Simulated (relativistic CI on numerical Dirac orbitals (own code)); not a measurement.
# Cm21+: computed level list

These numbers are calculated, not measured: Dirac-Coulomb-Breit CI, KLI orbitals optimised for each configuration, model QED, unscaled Slater integrals (own radial code, finite nucleus).

Configurations in the expansion (outside the closed core [Kr] 4d10): 4f14 5s2 5p6 5d7, 4f14 5s2 5p6 5d6 5f, 4f14 5s2 5p5 5d8, 4f14 5s2 5p6 5d6 6s, 4f14 5s2 5p6 5d6 5g, 4f14 5s 5p6 5d8, 4f14 5s2 5p5 5d7 5f, 4f14 5s2 5p6 5d6 6p, 4f14 5s2 5p6 5d5 5f 6s, 4f14 5s2 5p6 5d5 6s 6p, 4f14 5s2 5p6 5d6 6d, 4f14 5s2 5p5 5d7 5g, 4f14 5s 5p6 5d7 5f, 4f14 5s2 5p5 5d7 6s, 4f14 5s2 5p6 5d6 7s, 4f14 5s2 5p6 5d6 6f, 4f14 5s2 5p6 5d6 7p, 4f14 5s2 5p6 5d6 8s, 4f14 5s2 5p6 5d6 7f, 4f13 5s2 5p6 5d8, 4f14 5p6 5d8 6p, 4f14 5s2 5p6 5d5 6s2, 4f14 5s2 5p6 5d4 5f 6s2, 4f14 5s2 5p6 5d4 5g 6s2, 4f14 5s2 5p5 5d5 5f 6s2, 4f14 5p6 5d9, 4f14 5p5 5d10, 4f14 5p5 5d9 5f, 4f14 5p6 5d8 6s, 4f14 5p5 5d9 6s, 4f14 5p5 5d8 5f 6s. Double excitations out of closed p, d and f shells are left out; levels of such configurations are missing from the list, as are those of other unlisted configurations, and high levels can miss mixing partners. These lack a partner that the ground configuration has and come out too high: 4f14 5s2 5p5 5d7 5g, 4f13 5s2 5p6 5d8.

The lowest level is 4f14 5s2 5p6 5d7 4F_9/2, with 61 % of that term; Hund's rules for 4f14 5s2 5p6 5d7 give 4F with J = 9/2, in agreement.

```tsv
No.	Configuration	Term	J	E (cm⁻¹)	%	Next component (%)	jj configuration (%)
1	4f14 5s2 5p6 5d7	4F	9/2	0	61	33 2G	5d5/2^3 (97)
2	4f14 5s2 5p6 5d7	2P	3/2	24821	49	26 2D	5d5/2^3 (98)
3	4f14 5s2 5p6 5d7	2D	5/2	40280	47	25 4P	5d5/2^3 (94)
4	4f14 5s2 5p6 5d7	4F	7/2	98275	86	12 2G	5d3/2^3 5d5/2^4 (98)
5	4f14 5s2 5p6 5d7	2H	9/2	113319	36	34 4F	5d3/2^3 5d5/2^4 (97)
6	4f14 5s2 5p6 5d7	4P	3/2	117774	35	33 4F	5d3/2^3 5d5/2^4 (98)
7	4f14 5s2 5p6 5d7	4P	5/2	120119	58	24 4F	5d3/2^3 5d5/2^4 (96)
8	4f14 5s2 5p6 5d7	4P	1/2	125150	52	47 2P	5d3/2^3 5d5/2^4 (99)
9	4f14 5s2 5p6 5d7	2H	11/2	129352	99	1 4f14 5s2 5p5 5d7 5f 2H	5d3/2^3 5d5/2^4 (99)
10	4f14 5s2 5p6 5d7	2F	7/2	141475	49	47 2G	5d3/2^3 5d5/2^4 (96)
11	4f14 5s2 5p6 5d7	2F	5/2	150484	64	29 2D	5d3/2^3 5d5/2^4 (96)
12	4f14 5s2 5p6 5d7	2D	3/2	187955	84	11 4F	5d3/2^3 5d5/2^4 (93)
13	4f14 5s2 5p6 5d7	4F	5/2	214090	58	36 2D	5d3/2^2 5d5/2^5 (96)
14	4f14 5s2 5p6 5d7	4P	3/2	220283	37	29 4F	5d3/2^2 5d5/2^5 (95)
15	4f14 5s2 5p6 5d7	2H	9/2	230999	58	36 2G	5d3/2^2 5d5/2^5 (99)
16	4f14 5s2 5p6 5d7	2P	1/2	231555	52	47 4P	5d3/2^2 5d5/2^5 (99)
17	4f14 5s2 5p6 5d7	2F	7/2	237609	48	40 2G	5d3/2^2 5d5/2^5 (95)
18	4f14 5s2 5p6 5d7	2D	5/2	287047	72	19 2F	5d3/2^2 5d5/2^5 (97)
19	4f14 5s2 5p6 5d7	2D	3/2	344031	56	21 4F	5d3/2 5d5/2^6 (96)
20	5p5 5d8(3F)	4G°	11/2	1000491	88	7 2H°	5p3/2^3 5d5/2^4 (91)
21	5d6(5D) 6s	6D	9/2	1004974	40	39 4F	5d5/2^2 6s (94)
22	5p5 5d8(1D)	2D°	5/2	1010027	51	16 2F°	5p3/2^3 5d5/2^4 (87)
23	5p5 5d8(3F)	4F°	9/2	1010424	46	25 2G°	5p3/2^3 5d5/2^4 (75)
24	5p5 5d8(1D)	2P°	1/2	1019236	36	25 2S°	5p3/2^3 5d5/2^4 (72)
25	5d6(3F) 6s	2F	7/2	1021061	26	24 4D	5d5/2^2 6s (97)
26	5p5 5d8(1D)	2F°	7/2	1022438	48	37 4D°	5p3/2^3 5d5/2^4 (89)
27	5d6(3P) 6s	4P	5/2	1023362	42	18 4D	5d5/2^2 6s (94)
28	5p5 5d8(3F)	4D°	7/2	1032668	27	18 2F°	5p3/2^3 5d5/2^4 (49)
29	5d6(3P) 6s	2P	3/2	1032956	28	25 2D	5d5/2^2 6s (95)
30	5p5 5d8(1D)	2P°	3/2	1044414	22	14 4f14 5s2 5p6 5d6 5f 2P°	5p3/2^3 5d5/2^4 (52)
```

Energies count from the lowest computed level; ° marks odd parity. Percentages are summed over parent terms; the parents shown are those of the largest component, closed shells are left out there. Filled j subshells are mostly left out of the jj labels.

The mean weight of the leading LS term, summed over parents, in these 30 levels is 52 %, and that of the leading jj configuration (from the same eigenvectors) 91 %, so jj coupling describes them better and the LS labels are nominal.

At this charge energies of transitions that change n are usually good to better than 1 %, and those within a shell (Δn = 0) to a few per cent. Terms inside the open d or f shell come out 10 to 20 % too wide with unscaled integrals.

LS names give the leading component of a level, which can be under half, so a name can repeat, a term be missing and a line seem to break the LS rules.

Run time: the run behind this needed 25 s (wall time) on one thread of Arm Neoverse N1. The host was shared with other jobs.
